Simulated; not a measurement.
Pb79+, 3 electrons, occupied as [He] 3d1 (not the ground configuration).

All-electron calculation, Dirac Kohn-Sham, LDA (Slater exchange, Perdew-Zunger correlation), spin-unpolarised, spherical densities, point nucleus; open shells are shared between the two j in proportion to 2j + 1. Program: a radial shooting solver on a logarithmic mesh with Libxc functionals.

Energy parts (Ry):
total: -15518.9156
kinetic: 19199.0331
electron-nucleus: -34891.2951
Hartree: 282.7901
exchange-correlation: -109.4438

Orbitals (lengths in bohr, moments of r in powers of bohr; r(max) is where P^2 peaks):
\begin{tabular}{lrrrrr}
orbital & occ. & eigenvalue (Ry) & <r^2> & r(max) & small-component weight \\ \hline
1s1/2 & 2 & -7277.928 & 0.0003534 & 0.009818 & 9.85e-02 \\
3d3/2 & 0.4 & -725.1217 & 0.01809 & 0.1069 & 9.74e-03 \\
3d5/2 & 0.6 & -710.7823 & 0.01913 & 0.1104 & 9.54e-03 \\
\end{tabular}

The highest occupied level is 3d5/2 at -9670.7 eV. Summed over all electrons, <r^2> = 0.01942 bohr^2, which gives a Langevin (diamagnetic) susceptibility term of -0.0154 x 10^-6 cm^3/mol. The density falls to 0.001 e/bohr^3 at r = 0.41 bohr.

The run behind this needed 2.6 s on one thread (processor not recorded).
